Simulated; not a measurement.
Isoelectronic series with 20 electrons, all held in the configuration [Ar] 4s2, which need not be the ground one along the series. Method: Dirac Kohn-Sham, PBE, spin-unpolarised, spherical densities, finite nucleus; Fermi nuclear charge, rms radius of each element as measured or else 0.836 A^(1/3) + 0.57 fm; computed with a radial shooting solver on a logarithmic mesh with Libxc functionals. Total energies (hartree) and orbital eigenvalues (Ry):

| ion | E (hartree) | 4s1/2 | 3p3/2 | 3p1/2 |
|---|---|---|---|---|
| Ca | -680.32856 | -0.27681 | -2.04892 | -2.07712 |
| Mn5+ | -1149.33872 | -4.59014 | -11.14513 | -11.25954 |
| Zn10+ | -1748.73224 | -12.36296 | -26.14765 | -26.46117 |
| Br15+ | -2480.49622 | -23.43641 | -46.83753 | -47.53395 |
| Zr20+ | -3347.40062 | -37.81749 | -73.18806 | -74.54261 |
| Rh25+ | -4352.89493 | -55.55427 | -105.2129 | -107.6156 |
| Sn30+ | -5501.17118 | -76.71909 | -142.9442 | -146.9267 |
| Cs35+ | -6797.2488 | -101.4051 | -186.4260 | -192.6940 |
| Nd40+ | -8247.1222 | -129.7271 | -235.7123 | -245.1834 |
| Tb45+ | -9857.9106 | -161.8233 | -290.8665 | -304.7166 |
| Yb50+ | -11638.0668 | -197.8593 | -351.9601 | -371.6814 |
| Re55+ | -13597.9279 | -238.0354 | -419.0732 | -446.5465 |
| Hg60+ | -15749.6805 | -282.5895 | -492.2944 | -529.8810 |
| At65+ | -18108.3131 | -331.8104 | -571.7206 | -622.3825 |
| Th70+ | -20691.5009 | -386.0399 | -657.4576 | -724.9138 |
| Am75+ | -23522.6139 | -445.7140 | -749.6172 | -838.5617 |
| Fm80+ | -26631.0942 | -511.3744 | -848.3179 | -964.7198 |
| Db85+ | -30051.9068 | -583.6611 | -953.6886 | -1105.199 |
| Ds90+ | -33832.5127 | -663.4062 | -1065.861 | -1262.430 |
| Mc95+ | -38037.0200 | -751.6868 | -1184.968 | -1439.767 |

Run times: 20 timed runs behind this took 0.06 to 0.07 s of wall time each (median 0.06 s), on one thread (processor not recorded).
